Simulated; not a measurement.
One composition, many first guesses: Trisilylamine, drawn as [SiH3]N([SiH3])[SiH3]. Multiplicity 1 throughout.

Atoms are numbered as in this geometry, which each start damages in one way:

```xyz
13

Si     0.2923     1.6477     0.4649
N      0.0269     0.0345    -0.1442
Si    -1.6049    -0.5060    -0.4441
Si     1.3155    -1.1374    -0.0433
H     -0.6641     2.5291    -0.1999
H      0.0971     1.6993     1.9168
H      1.6657     2.0192     0.1331
H     -2.3371     0.6148    -1.0296
H     -1.5286    -1.6262    -1.3780
H     -2.2475    -0.9312     0.8047
H      1.3731    -1.7304     1.2977
H      1.0462    -2.1718    -1.0390
H      2.5657    -0.4417    -0.3392
```
Charge 0, spin multiplicity 1.

Calculation: PBE0/def2-TZVP, restricted.

```tsv
	start	first stationary point	final structure	point group	ΔE (kcal/mol)
A	positions of N2 and Si3 exchanged	flat minimum	lost Si–N, N–Si, Si–H, Si–H …; formed Si–Si, N–H, N–H, N–H … (bonds: 3 H–N, 6 H–Si, 1 N–Si, 2 Si–Si)	Cs	48.3
B	bond N2-Si4 stretched by 0.5 A	minimum	same bonds	C3h	0.0
C	all coordinates scaled by 0.88	minimum	same bonds	C3h	0.0
D	bond Si4-H13 stretched by 1.4 A	minimum	same bonds; the conformer of B and C, with the silyl groups left slightly twisted	C1 (nearly C3h)	0.0
```

ΔE is the electronic energy of the final structure above the lowest one found. Bonds are judged by distance (1.2 times the sum of covalent radii, 1.32 for bridging hydrogen, 1.5 where pieces are held stiffly; atoms across a flat four-ring of two O, N, S or halogen bridges, and doubly bridged s-block atoms, are not joined). An optimiser finds the nearest stationary point, so a lower structure may exist.
